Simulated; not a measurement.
Two isomers of C4H6BCl: A = `C=C1B(Cl)C1C`, B = `C=C1BCC1Cl`.

Program: an electronic-structure code. Geometries: PBE0-D4/def2-TZVP. ΔE: electronic, gas phase. CCSD(T)/CBS is the MP2 limit (def2-TZVPP, def2-QZVPP) plus CCSD(T) − MP2 in def2-TZVPP, frozen cores. DFT in def2-TZVPP. B3LYP here is the variant with VWN-RPA as its local correlation; programs differ in this.

(1) Which is lower in electronic energy at CCSD(T)/CBS, and by how much? (An estimate is asked.)

(2) Give E(B) − E(A) in kcal/mol with PBE-D4, HF/def2-TZVPP, CCSD/def2-TZVPP, B3LYP, PBE0-D4, r2SCAN-D4, B2PLYP. (Best estimate.)

Largest T1 diagnostic: 0.012.

Results:

(1) Computed: A, by 11.1 kcal/mol.

(2) The program gave: PBE-D4 13.7, HF/def2-TZVPP 10.8, CCSD/def2-TZVPP 11.7, B3LYP 14.2, PBE0-D4 12.7, r2SCAN-D4 14.2, B2PLYP 13.2. None reverses the order clearly.

In def2-TZVPP, CCSD(T) changes the Hartree–Fock value by +0.9 kcal/mol (the triples alone add +0.1 kcal/mol) and MP2 changes it by +1.4 kcal/mol. From PBE to PBE0 (25 % exact exchange), in def2-TZVPP and without D4, E(B) − E(A) moves by −1.2 kcal/mol.

Wall-clock times of runs on species here (12 atoms): PBE-D4/def2-TZVPP single point (2 runs), 2.7 to 3.4 s each; CCSD(T)/def2-TZVPP single point (2 runs), 3.5 to 4.8 min each. They ran on 4 threads of Arm Neoverse V1 or Arm Neoverse V2. The hosts were shared, and the program was a development build.
